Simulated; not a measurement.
Po69+, 15 electrons, occupied as [Ne] 3s2 3p3.

All-electron calculation, scalar-relativistic Kohn-Sham, LB94 model potential, spin-polarised, spherical densities, finite nucleus; open shells are filled with parallel spins first (spin-orbit coupling, left out, can overturn this in heavy ions); Fermi nuclear charge, rms radius 5.5628 fm. Program: a radial shooting solver on a logarithmic mesh with Libxc functionals.

Energy parts (hartree):
kinetic: 19282.7902
electron-nucleus: -36835.3730
Hartree: 1399.2310
(The LB94 potential has no energy functional, so no total or exchange-correlation energy is given.)

Orbitals (lengths in bohr, moments of r in powers of bohr):
orbital	occ.	eigenvalue (hartree)	<r>
1s up	1	-3659.181	0.01551
1s down	1	-3659.165	0.01551
2s up	1	-835.9022	0.06464
2s down	1	-835.7491	0.06468
2p up	3	-746.2051	0.05880
2p down	3	-745.8810	0.05885
3s up	1	-336.3711	0.1572
3s down	1	-335.5011	0.1570
3p up	3	-310.3186	0.1563
3p down	0	-309.5002	0.1561

The highest occupied level is 3p up at -8444.2 eV. Spin moment in Bohr magnetons: 3.

Cost: the calculation behind this took 0.08 s of wall time on one thread (processor not recorded).
